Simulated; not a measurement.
In IV, configuration [Kr] 4d10. All-electron calculation, Dirac Kohn-Sham, PBEsol, spin-unpolarised, spherical densities, finite nucleus; Fermi nuclear charge, rms radius 4.6156 fm. Program: a radial shooting solver on a logarithmic mesh with Libxc functionals.

Normalised radial functions P(r) = r R(r) (large component), r in bohr:

r	4d3/2	5s1/2	5p1/2
0.00241	0.0000	0.0405	0.0024
0.003683	0.0001	0.0562	0.0045
0.005672	0.0003	0.0754	0.0087
0.008668	0.0009	0.0942	0.0166
0.01335	0.0029	0.1050	0.0318
0.0204	0.0086	0.0923	0.0576
0.03143	0.0256	0.0360	0.0965
0.04802	0.0688	-0.0656	0.1362
0.07397	0.1671	-0.1628	0.1394
0.113	0.3329	-0.1278	0.0480
0.1741	0.5034	0.1011	-0.1350
0.266	0.4514	0.2571	-0.2135
0.4098	-0.0414	-0.0243	0.0268
0.6262	-0.7296	-0.3911	0.3333
0.9645	-1.0062	-0.0825	0.1558
1.474	-0.7070	0.5983	-0.4152
2.27	-0.2712	0.7463	-0.7203
3.469	-0.0492	0.3401	-0.4611
5.343	-0.0026	0.0474	-0.1028
8.165	0.0000	0.0014	-0.0059

4d3/2: eigenvalue -48.395 eV, 1 radial node at r = 0.399 bohr, <r> = 1.14 bohr, 90 % of the charge inside 1.78 bohr. 5s1/2 (empty): eigenvalue -32.931 eV, 4 radial nodes at r = 0.0372, 0.148, 0.401, 1.02 bohr, <r> = 2.21 bohr, 90 % of the charge inside 3.19 bohr. 5p1/2 (empty): eigenvalue -24.994 eV, 3 radial nodes at r = 0.128, 0.397, 1.09 bohr, <r> = 2.55 bohr, 90 % of the charge inside 3.70 bohr.

Cost: the run behind this needed 0.12 s of wall time on one thread (processor not recorded).
